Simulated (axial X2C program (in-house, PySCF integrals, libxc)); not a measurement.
Ω levels of SgOH⁺ from open-shell CI on d3 s1 p(π)0

Computed with an in-house all-electron X2C program for linear molecules (integrals from PySCF): two-component X2C with atomic mean-field Coulomb and Gaunt terms, basis Sg dyall-v3z, O dyall-v3z, H dyall-v3z (cores contracted in-house). Orbitals come from Hartree–Fock averaged over the configuration Sg d3 s1 p(π)0; CI then distributes these electrons over the d, s, p(π) shells of Sg.

Sg–O–H held linear, bonds 1.892 and 0.950 Å (the second held) (near the minimum of the configuration average).

Active spinors (ω > 0):

| shell | ω | ε (eV) | character |
| --- | --- | --- | --- |
| d | 3/2 | -8.68 | 99% Sg d |
| d | 5/2 | -7.73 | 100% Sg d |
| d | 1/2 | -7.58 | 73% Sg d, 17% Sg p, 4% O p |
| d | 3/2 | -6.65 | 86% Sg d, 5% O p, 4% Sg p |
| d | 1/2 | -5.96 | 58% Sg d, 27% Sg p, 5% Sg s |
| s | 1/2 | -11.78 | 67% Sg s, 23% Sg d, 5% O p |
| p(π) | 1/2 | -2.95 | 79% Sg p, 7% Sg d, 5% O p |
| p(π) | 3/2 | -2.48 | 87% Sg p, 5% O p, 3% Sg d |

Lowest levels of this model:

```tsv
Ω	energy (cm⁻¹)	g∥	configuration
0	0	0.00	80% d2 s2 + 13% d3 s1
2	1076	2.54	89% d2 s2 + 5% d3 s1
0	2354	0.00	93% d3 s1
1	2404	2.04	48% d3 s1 + 48% d2 s2
0	4124	0.00	87% d3 s1 + 10% d2 s2
1	4500	4.42	60% d3 s1 + 35% d2 s2
1	5757	3.51	57% d3 s1 + 39% d2 s2
2	6963	5.98	74% d3 s1 + 22% d2 s2
1	8196	3.41	64% d3 s1 + 33% d2 s2
3	8818	6.57	72% d2 s2 + 21% d3 s1
0	10049	0.00	66% d2 s2 + 28% d3 s1
0	10757	0.00	53% d2 s2 + 37% d3 s1
2	11384	5.49	49% d2 s2 + 44% d3 s1
4	11786	9.09	80% d2 s2 + 14% d3 s1
3	12052	9.12	85% d3 s1 + 13% d2 s2
0	13009	0.00	58% d2 s2 + 29% d3 s1
0	13585	0.00	98% d3 s1
2	13925	4.13	58% d3 s1 + 37% d2 s2
0	14065	0.00	90% d3 s1 + 7% d2 s2
3	17016	7.12	48% d2 s2 + 44% d3 s1
4	17111	9.66	62% d3 s1 + 34% d2 s2
3	17894	7.45	73% d3 s1 + 22% d2 s2
4	19952	7.50	84% d3 s1 + 12% d2 s2
5	20853	11.35	98% d3 s1
4	21635	10.26	63% d3 s1 + 34% d2 s2
```

g∥ is the magnitude of 2⟨Lz + ge Sz⟩ for the +Ω component.

This point took 3.4 s on 1 thread of Arm Neoverse V1, with other jobs on the host.

Dynamic correlation is missing, so gaps between terms are too wide and other configurations may lie lower; the lowest level listed is that of this model, not necessarily the ground state. The lowest levels belong to d2 s2, not to the averaged configuration, so orbitals and distance suit them less well. For d shells the ligand-field splittings (σ, π, δ) and their order can be off by a thousand cm⁻¹ or more. At most 4 roots were kept for each Ω > 0 (twice that for Ω = 0) within 3.2 eV of the lowest, so higher up levels can be missing between those listed; levels with Ω > 0 are doubly degenerate and listed once, Ω = 0 levels singly. Some active spinors are only partly of the character that their shell is named for, so the shell names and counts are nominal. States that fill the shells left empty in the average are placed too high. The molecule was held linear; bending was not examined.
